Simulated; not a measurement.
Question: Isoelectronic series with 52 electrons, all held in the configuration [Kr] 4d10 5s2 5p4, which need not be the ground one along the series. Method: scalar-relativistic Kohn-Sham, SCAN, spin-unpolarised, spherical densities, finite nucleus; meta-GGA in the generalised Kohn-Sham scheme; Fermi nuclear charge, rms radius of each element as measured or else 0.836 A^(1/3) + 0.57 fm; computed with a radial shooting solver on a logarithmic mesh with Libxc functionals. Total energies (hartree) and orbital eigenvalues (eV):

ion,E (hartree),5p,5s,4d
Te,-6795.62493,-6.1497,-15.6769,-42.5800
Xe2+,-7447.21012,-26.9365,-40.0571,-81.8855
Ba4+,-8133.0731,-54.3227,-71.1208,-130.6930
Ce6+,-8853.5090,-87.3897,-107.9988,-187.8344
Nd8+,-9608.8903,-125.7545,-150.3548,-252.8150
Sm10+,-10399.6107,-169.2144,-198.0266,-325.3648
Gd12+,-11226.1884,-217.6538,-250.9361,-405.3200
Dy14+,-12089.1255,-270.9956,-309.0478,-492.5703
Er16+,-12988.9931,-329.1938,-372.3577,-587.0417
Yb18+,-13926.3696,-392.2284,-440.8838,-688.6863
Hf20+,-14901.9300,-460.0846,-514.6594,-797.4683
W22+,-15916.3770,-532.7595,-593.7315,-913.3638
Os24+,-16970.4281,-610.2580,-678.1577,-1036.358
Pt26+,-18064.9460,-692.5907,-768.0091,-1166.442
Pb30+,-20378.7845,-871.8257,-964.3122,-1447.872
Po32+,-21600.0219,-968.7715,-1070.953,-1599.223
Rn34+,-22865.4079,-1070.638,-1183.393,-1757.673
Ra36+,-24176.5074,-1177.453,-1301.769,-1923.230

Estimate the row of Hg28+.

Answer: E (hartree) -19200.7443; 5p -779.7733; 5s -863.3636; 4d -1303.613.

Time and hardware: 19 timed runs behind this needed 0.15 to 5.6 s of wall time each (median 0.15 s), on one thread of Arm Neoverse N1. The hosts were shared with other jobs.
